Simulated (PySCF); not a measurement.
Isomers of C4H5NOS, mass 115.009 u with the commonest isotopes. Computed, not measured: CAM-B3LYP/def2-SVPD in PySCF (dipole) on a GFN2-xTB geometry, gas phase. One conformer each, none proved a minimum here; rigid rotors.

Task: Order these by dipole moment, largest first.
A. `[OH:1][CH2:2][c:3]1[cH:4][n:5][cH:6][s:7]1` with H–O1–C2–C3 -58°, O1–C2–C3–C4 93°
B. `[CH3:1][O:2][c:3]1[cH:4][n:5][cH:6][s:7]1` with C1–O2–C3–C4 176°
C. `[OH:1][CH2:2][c:3]1[cH:4][n:5][s:6][cH:7]1` with H–O1–C2–C3 60°, O1–C2–C3–C4 -130°

Result: B (3.12 D), C (1.08 D), A (0.57 D).

Task: Order these by rotational constant A, smallest first.
A. `[OH:1][CH2:2][c:3]1[cH:4][n:5][s:6][cH:7]1` with H–O1–C2–C3 60°, O1–C2–C3–C4 -130°
B. `[CH3:1][O:2][c:3]1[cH:4][n:5][cH:6][s:7]1` with C1–O2–C3–C4 176°
C. `[OH:1][CH2:2][c:3]1[cH:4][n:5][cH:6][s:7]1` with H–O1–C2–C3 -58°, O1–C2–C3–C4 93°

Result: C (4604 MHz), B (5014 MHz), A (5905 MHz).

Task: Order these by rotational constant C, smallest first.
A. `[CH3:1][O:2][c:3]1[cH:4][n:5][cH:6][s:7]1` with C1–O2–C3–C4 176°
B. `[OH:1][CH2:2][c:3]1[cH:4][n:5][s:6][cH:7]1` with H–O1–C2–C3 60°, O1–C2–C3–C4 -130°
C. `[OH:1][CH2:2][c:3]1[cH:4][n:5][cH:6][s:7]1` with H–O1–C2–C3 -58°, O1–C2–C3–C4 93°

Result: B (1230 MHz), C (1377 MHz), A (1413 MHz).

| SMILES | point group | Ia (u·Å²) | Ib (u·Å²) | Ic (u·Å²) | κ | μa (D) | μb (D) | μc (D) |
| --- | --- | --- | --- | --- | --- | --- | --- | --- |
| OCc1cncs1 | C1 | 109.78 | 290.50 | 367.12 | -0.77 | 0.15 | 0.11 | 0.54 |
| OCc1cnsc1 | C1 | 85.59 | 346.03 | 410.78 | -0.90 | 1.07 | 0.11 | 0.08 |
| COc1cncs1 | near Cs | 100.80 | 260.27 | 357.79 | -0.71 | 2.41 | 1.98 | 0.06 |

Cost: 3 timed runs behind this (TDDFT CAM-B3LYP/def2-SVPD; inputs of 12 atoms) took 32 to 58 s of wall time each, on one thread of Arm Neoverse N1 (where recorded). Some hosts were shared with other jobs, which can slow a run.
